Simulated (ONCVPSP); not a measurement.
# Pseudopotential generation for einsteinium: ONCV, revPBE, scalar-relativistic.

Es (Z = 99), optimised norm-conserving Vanderbilt (ONCV), made with ONCVPSP 4.0.1 (revPBE, scalar-relativistic). Core [Xe] 4f14 5d10, reference 5f11 6s2 6p6 7s2. Waves: 6s+7s: rc 2.00 bohr, ncon 3, nbas 8, qcut 4.7 1/bohr, 2 projectors; 6p: rc 2.30 bohr, ncon 4, nbas 8, qcut 6.3 1/bohr, 1 projector; d scattering state at 0.3 Ha: rc 1.75 bohr, ncon 3, nbas 7, qcut 5.8 1/bohr, 1 projector; 5f: rc 1.05 bohr, ncon 4, nbas 7, qcut 9.7 1/bohr, 1 projector. Local part: polynomial inside 1.05 bohr (lpopt 5, dvloc0 0 Ha). Core correction: Teter function, fcfact 5, rcfact 1.8.

In the d channel the program set the typed energies aside and used 0.050 Ha.

Results:

```
Cutoffs needed             : 175 Ha and 200 Ha (the cutoffs (Ha) at which the residual kinetic energy of the hardest occupied pseudo-wave falls to 1 and 0.1 mHa per electron)
Ghost test                 : ghosts flagged at negative energy: s at -218.4 eV, p at -127.4 eV, d at -6.4 eV; no localised positive-energy state flagged; a true bound ghost makes a file unfit for plane-wave use
Configuration tests        : 1 of 4 tests not solved or not reliable
rms error of d²Exc/dni dnj : 4.25 mHa without and 4.22 mHa with the model core
```

Generation and tests took about 6.3 s on one core of a shared server CPU.
